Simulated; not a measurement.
Reactions of CH2ClF (`FCCl`).

Program: an electronic-structure code. Geometries: PBE0-D4/def2-TZVP. ΔE: electronic, gas phase. CCSD(T)/CBS adds triple-zeta CCSD(T) − MP2 to the extrapolated MP2 energy (def2 sets, frozen cores). Small cases extrapolate CCSD(T) itself. Functionals use def2-TZVPP. Each species was taken in one conformer, which may not be the lowest.

```json
{"reaction": "`FCCl` + `S[SiH2]Cl` → `FCS[SiH2]Cl` + HCl", "CCSD(T)/CBS(def2) (eV)": "?"}
{"reaction": "`FCCl` + `C=C[SiH3]` → `C=C([SiH3])CCl` + H–F", "CCSD(T)/CBS(def2) (eV)": "-0.63"}
{"reaction": "`FCCl` + `N#CO` → `N#COCF` + HCl", "CCSD(T)/CBS(def2) (eV)": "-0.02"}
{"reaction": "`FCCl` + `OBCl` → `OB(Cl)CCl` + H–F", "CCSD(T)/CBS(def2) (eV)": "-1.01"}
```

**Question.** Fill in the missing values. (Estimate.)

**Answer.** The program gave: `FCCl` + `S[SiH2]Cl` → `FCS[SiH2]Cl` + HCl: -0.13 eV.

Largest T1 diagnostic: 0.014, for `N#CO`.

Extrapolated directly: `FCCl` + `N#CO` → `N#COCF` + HCl.

Wall times of runs on species here: PBE0-D4/def2-TZVP vibrational analysis (8 runs), 1.2 s to 3.5 min each. They ran on 2 to 4 threads of various AMD EPYC and Arm Neoverse processors (where recorded). Some shared hosts; development build.
